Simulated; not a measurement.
The same atomization along the group B, Al, Ga, In.

Program: an electronic-structure code. Geometries: PBE0-D4/def2-TZVP. ΔE: electronic, gas phase. CCSD(T)/CBS is the MP2 limit (def2-TZVPP, def2-QZVPP) plus CCSD(T) − MP2 in def2-TZVPP, frozen cores. This one scheme is used for every species, atoms too. Functionals use def2-TZVPP. No spin–orbit coupling; open shells (•) take unrestricted orbitals. Spin–orbit coupling would lower the free atoms: a little for Al, B, C, F; clearly for Ga; strongly for I, In. Elements past krypton have def2 core potentials. Bonds to Ga, I, In are less sure, by a few kJ/mol each and by 10 to 20 or more in all where they break to atoms, as the def2 sets lack core-valence functions. Scalar relativity is left out up to krypton.

```tsv
reaction	CCSD(T)/CBS(def2) (kJ/mol)
`CB(F)I` → B• + C• + F• + 3 H• + I•	2658
`[CH3][Al]([F])[I]` → Al• + C• + F• + 3 H• + I•	2510
`[CH3][Ga]([F])[I]` → Ga• + C• + F• + 3 H• + I•	2330
`[CH3][In]([F])[I]` → In• + C• + F• + 3 H• + I•	?
```

Task: Fill in the missing values. (Estimate.)

Result: the program gave: `[CH3][In]([F])[I]` → In• + C• + F• + 3 H• + I•: +2216.8 kJ/mol.

Largest T1 diagnostic: 0.018, for Al•.

For atomizations the MP2-based limit and the directly extrapolated one differ by several kJ/mol either way, and by 10 to 25 for some Ge, Se and Sn compounds, so smaller differences from it don't rank the levels.

Wall times of runs on species here (7 atoms): PBE0-D4/def2-TZVPP single point (4 runs), 2 to 2.8 s each; PBE0-D4/def2-TZVP vibrational analysis (4 runs), 69 s to 2.4 min each. They ran on 2 to 4 threads of AMD EPYC 7B13 (where recorded). Some hosts were shared with other jobs. The program was a development build.
